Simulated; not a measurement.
Es II, 98 electrons, occupied as [Rn] 5f11 6d0.5 7s0.5 (fractional occupations, a model configuration). Calculated with a radial shooting solver on a logarithmic mesh with Libxc functionals: Dirac Kohn-Sham, LDA (Slater exchange, Perdew-Wang correlation), spin-unpolarised, spherical densities, finite nucleus; open shells are shared between the two j in proportion to 2j + 1; Fermi nuclear charge, rms radius 5.85 fm (estimated from 0.836 A^(1/3) + 0.57 fm).

Unscreened Slater integrals over Kohn-Sham orbitals (hartree). Large and small components are both included.

integral,value
"F0(6d5/2,6d5/2)",0.29017
"F2(6d5/2,6d5/2)",0.14660
"F4(6d5/2,6d5/2)",0.094717
"F0(6d5/2,6d3/2)",0.30010
"F2(6d5/2,6d3/2)",0.15124
"G2(6d5/2,6d3/2)",0.15082
"G4(6d5/2,6d3/2)",0.097536
"F0(6d5/2,7s1/2)",0.26886
"G2(6d5/2,7s1/2)",0.11948
"F0(6d5/2,5f7/2)",0.37426
"F2(6d5/2,5f7/2)",0.10141
"F4(6d5/2,5f7/2)",0.050519
"G1(6d5/2,5f7/2)",0.058358
"G3(6d5/2,5f7/2)",0.041348
"G5(6d5/2,5f7/2)",0.030439
"F0(6d3/2,6d3/2)",0.31122
"F2(6d3/2,6d3/2)",0.15743
"F0(6d3/2,7s1/2)",0.27581
"G2(6d3/2,7s1/2)",0.11455
"F0(6d3/2,5f7/2)",0.39835
"F2(6d3/2,5f7/2)",0.11591
"G3(6d3/2,5f7/2)",0.050196
"G5(6d3/2,5f7/2)",0.036824
"F0(7s1/2,7s1/2)",0.25569
"F0(7s1/2,5f7/2)",0.32304
"G3(7s1/2,5f7/2)",0.019614
"F0(5f7/2,5f7/2)",0.77855
"F2(5f7/2,5f7/2)",0.37741
"F4(5f7/2,5f7/2)",0.24404
"F6(5f7/2,5f7/2)",0.17842

The calculation behind this took 0.24 s on one thread (processor not recorded).
